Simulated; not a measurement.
All-electron atom: the radon ion Rn18+ in [Xe] 4f13.75 6p0.25 (fractional occupations, a model configuration).

Method: scalar-relativistic Kohn-Sham, LDA (Slater exchange, Perdew-Wang correlation), spin-polarised, spherical densities, point nucleus; open shells are filled with parallel spins first (spin-orbit coupling, left out, can overturn this in heavy ions); computed with a radial shooting solver on a logarithmic mesh with Libxc functionals.

Energy parts (eV):
part                       energy
total                  -637598.49
kinetic                 732046.10
electron-nucleus      -1573773.19
Hartree                 214797.07
exchange-correlation    -10668.47

Orbitals (lengths in bohr, moments of r in powers of bohr; <r^-3> diverges for s and p1/2; r(max) is where P^2 peaks):
\begin{tabular}{lrrrrrr}
orbital & occ. & eigenvalue (eV) & <r^4> & <r^2> & r(max) & <r^-3> \\ \hline
1s up & 1 & -98979.11 & 2.782e-07 & 0.0003151 & 0.009123 & - \\
1s down & 1 & -98979.08 & 2.782e-07 & 0.0003151 & 0.009123 & - \\
2s up & 1 & -18353.42 & 0.00003932 & 0.004751 & 0.05342 & - \\
2s down & 1 & -18353.39 & 0.00003932 & 0.004751 & 0.05342 & - \\
2p up & 3 & -15623.62 & 0.00003376 & 0.004120 & 0.04491 & 35850 \\
2p down & 3 & -15623.58 & 0.00003376 & 0.004120 & 0.04491 & 35850 \\
3s up & 1 & -4797.014 & 0.001398 & 0.03046 & 0.1508 & - \\
3s down & 1 & -4796.748 & 0.001397 & 0.03046 & 0.1508 & - \\
3p up & 3 & -4025.385 & 0.001596 & 0.03195 & 0.1519 & 8479 \\
3p down & 3 & -4025.110 & 0.001596 & 0.03194 & 0.1519 & 8480 \\
3d up & 5 & -3287.841 & 0.001224 & 0.02647 & 0.1238 & 996.9 \\
3d down & 5 & -3287.620 & 0.001223 & 0.02647 & 0.1238 & 997.0 \\
4s up & 1 & -1434.601 & 0.02911 & 0.1426 & 0.3368 & - \\
4s down & 1 & -1434.198 & 0.02911 & 0.1426 & 0.3368 & - \\
4p up & 3 & -1180.802 & 0.03919 & 0.1638 & 0.3569 & 2169 \\
4p down & 3 & -1180.418 & 0.03920 & 0.1638 & 0.3569 & 2169 \\
4d up & 5 & -902.9343 & 0.04982 & 0.1797 & 0.3607 & 229.9 \\
4d down & 5 & -902.5594 & 0.04984 & 0.1798 & 0.3607 & 229.9 \\
4f up & 7 & -600.0032 & 0.06154 & 0.1854 & 0.3172 & 49.85 \\
4f down & 6.75 & -599.6046 & 0.06160 & 0.1855 & 0.3173 & 49.84 \\
5s up & 1 & -559.9062 & 0.4786 & 0.5904 & 0.7006 & - \\
5s down & 1 & -559.6873 & 0.4783 & 0.5903 & 0.7007 & - \\
5p up & 3 & -477.1130 & 0.6954 & 0.7097 & 0.7661 & 560.1 \\
5p down & 3 & -476.8860 & 0.6940 & 0.7092 & 0.7662 & 560.3 \\
5d up & 0 & -380.7037 & 1.105 & 0.8872 & 0.8482 & 55.02 \\
5d down & 0 & -380.4136 & 1.100 & 0.8855 & 0.8480 & 55.12 \\
6s up & 0 & -297.1614 & 4.566 & 1.854 & 1.304 & - \\
6s down & 0 & -296.2576 & 4.543 & 1.849 & 1.302 & - \\
5f up & 0 & -281.5733 & 2.106 & 1.207 & 0.9749 & 10.42 \\
5f down & 0 & -281.1017 & 2.086 & 1.201 & 0.9737 & 10.48 \\
6p up & 0.25 & -262.8164 & 6.448 & 2.201 & 1.427 & 218.6 \\
6p down & 0 & -261.7839 & 6.435 & 2.197 & 1.425 & 219.5 \\
7p up & 0 & -167.7307 & 36.52 & 5.280 & 2.307 & 111.0 \\
7p down & 0 & -167.2242 & 36.88 & 5.308 & 2.311 & 109.9 \\
\end{tabular}

The highest occupied level is 6p up at -262.82 eV. The configuration is held as typed, so some empty levels lie below it. Summed over all electrons, <r^2> = 12.16 bohr^2, which gives a Langevin (diamagnetic) susceptibility term of -9.63 x 10^-6 cm^3/mol. The density falls to 0.001 e/bohr^3 at r = 2.12 bohr.

Timing: the calculation behind this took 0.34 s of wall time on one thread (processor not recorded).
